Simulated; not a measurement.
Reactions of H₆O₂SSi₂, SMILES `O[SiH2]O[SiH2]S`.

Calculated with an electronic-structure code (gas phase, PBE0-D4/def2-TZVP geometries, no zero-point term in ΔE). CBS: MP2 limit from def2 TZ/QZ plus the TZ coupled-cluster correction, frozen cores. This one scheme is used for every species, atoms too. DFT in def2-TZVPP. Open shells (•) are unrestricted, without spin–orbit coupling. Spin–orbit coupling would lower the free atoms: a little for O, S, Si. For Ge outer-core shells are correlated without core-valence functions, so the limit isn't a true one: a few kJ/mol of doubt a bond, and 10 to 20 or more in all where bonds break to atoms. Scalar relativity is left out up to krypton. Each species was taken in one conformer, which may not be the lowest.

| reaction | r2SCAN-D4 (kcal/mol) | ωB97M-V (kcal/mol) | HF/CBS(def2) (kcal/mol) | CCSD(T)/CBS(def2) (kcal/mol) |
| --- | --- | --- | --- | --- |
| `O[SiH2]O[SiH2]S` → `O[SiH2][SiH](O)S` | 32.3 | 34.4 | 40.2 | 34.0 |
| `O[SiH2]O[SiH2]S` + SiH₄ → `O[SiH2]O[SiH2][SiH3]` + H₂S | 18.5 | 19.7 | 19.6 | 18.7 |
| `O[SiH2]O[SiH2]S` + H₂S → `O[SiH2]S` + `O[SiH2]S` | 13.7 | 14.7 | 18.2 | 15.0 |
| `O[SiH2]O[SiH2]S` + H₂ → `[SiH3]O[SiH2]S` + H₂O | 24.0 | 23.1 | 20.2 | 22.3 |
| `O[SiH2]O[SiH2]S` → `[O][SiH2]O`• + `[SiH2]S`• | 126.1 | 134.5 | 104.5 | 137.4 |
| `O[SiH2]O[SiH2]S` + HCl → `O[SiH2]O[SiH2]Cl` + H₂S | -9.3 | -9.9 | -13.1 | -9.6 |
| `O[SiH2]O[SiH2]S` + `[OH][GeH3]` → `O[SiH2][O][GeH3]` + `O[SiH2]S` | 0.6 | 0.5 | -0.4 | 0.4 |
| `O[SiH2]O[SiH2]S` → `O[SiH2]S` + `O[SiH]` | 78.5 | 73.6 | 77.1 | 75.5 |
| `O[SiH2]O[SiH2]S` + `C=N` → `C=N[SiH2]S` + `O[SiH2]O` | 18.2 | 18.6 | 20.0 | 18.8 |
| `O[SiH2]O[SiH2]S` → 6 H• + 2 O• + S• + 2 Si• | 927.4 | 931.1 | 679.7 | 932.5 |

Largest T1 diagnostic: 0.019, for `[O][SiH2]O`•.

Wall times of runs on species here (2 to 13 atoms): PBE0-D4/def2-TZVPP single point (19 runs), 0.05 to 8.5 s each; B97M-V/def2-TZVPP single point (17 runs), 0.15 to 21 s each; PBE0-D4/def2-TZVP relaxation (19 runs), 0.15 s to 1.7 min each; PBE0-D4/def2-TZVP vibrational analysis (17 runs), 0.15 s to 5.7 min each. They ran on 2 to 4 threads of various AMD EPYC, Arm Neoverse and Intel Xeon processors (where recorded). Some hosts were shared, and the program was a development build.
